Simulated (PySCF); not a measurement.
Al(Me)(OH)2(SH2) (CH7AlO2S), SMILES S.[CH3][Al]([OH])[OH] (of its parts, which are bonded in the computed structure), neutral, multiplicity 1. Geometry optimised at PBE-D3(BJ)/def2-SVP. The structure was generated by enumeration; whether it is a known compound was not checked. One conformer was computed; it need not be the lowest.

All values below come from PBE-D3(BJ)/def2-SVP (PySCF).

Harmonic wavenumbers (cm⁻¹): 84, 97, 126, 156, 166, 209, 260, 276, 283, 373, 421, 555, 586, 612, 638, 655, 683, 791, 846, 1167, 1174, 1380, 1381, 2113, 2621, 2965, 3059, 3066, 3779, 3814. Rotational constants (GHz): 3.022, 1.938, 1.780; symmetry number 1.

Q: Work out the zero-point energy and the ideal-gas rigid-rotor harmonic-oscillator thermochemistry at 298.15 K and 1 atm.

A: ZPE = ½ Σ hcν = ½ × 34337 cm⁻¹ = 205.38 kJ/mol. H − E(el) = 233.88 kJ/mol. Entropy in J/(mol K): translation 167.38, rotation 116.42, vibration 113.69, total 397.49. G − E(el) = 115.37 kJ/mol. Cp = 148.00 J/(mol K). Modes under 150 cm⁻¹ make the vibrational entropy uncertain.
